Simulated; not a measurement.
Te I, 52 electrons, occupied as [Kr] 4d10 5s2 5p2 4f2 (not the ground configuration). Calculated with a radial shooting solver on a logarithmic mesh with Libxc functionals: scalar-relativistic Kohn-Sham, PBE, spin-polarised, spherical densities, finite nucleus; open shells are filled with parallel spins first (spin-orbit coupling, left out, can overturn this in heavy ions); Fermi nuclear charge, rms radius 4.7423 fm.

Unscreened Slater integrals over Kohn-Sham orbitals (cm^-1). They are taken over the spin-up orbitals. Empty in this configuration: 6s.

integral    value
F0(4f,4f)   20260
F2(4f,4f)   10445
F4(4f,4f)  6809.2
F6(4f,4f)  4989.9
F0(4f,5p)   26721
F2(4f,5p)  4240.3
G2(4f,5p)  1734.9
G4(4f,5p)  1128.0
F0(4f,5s)   26858
G3(4f,5s)  956.50
F0(4f,4d)   27122
F2(4f,4d)  1186.0
F4(4f,4d)  329.24
G1(4f,4d)  474.45
G3(4f,4d)  269.63
G5(4f,4d)  183.55
F0(4f,6s)   25015
G3(4f,6s)  5577.3
F0(5p,5p)   84299
F2(5p,5p)   45764
F0(5p,5s)   90769
G1(5p,5s)   60310
F0(5p,4d)  105210
F2(5p,4d)   29182
G1(5p,4d)  9493.7
G3(5p,4d)  8664.7
F0(5p,6s)   48333
G1(5p,6s)  4529.4
F0(5s,5s)   99573
F0(5s,4d)  121490
G2(5s,4d)   15603
F0(5s,6s)   49394
G0(5s,6s)  2507.2
F0(4d,4d)  204410
F2(4d,4d)  103150
F4(4d,4d)   68247
F0(4d,6s)   52379
G2(4d,6s)  1867.1
F0(6s,6s)   39067

Derived for the open shells (J is the average intra-shell exchange parameter used in DFT+U). 5p: J = F2/5 = 9153 cm^-1. 4f: F4/F2 = 0.652, F6/F2 = 0.478, J = (286 F2 + 195 F4 + 250 F6)/6435 = 864.4 cm^-1.

Timing: the calculation behind this took 0.28 s (wall time) on one thread (processor not recorded).
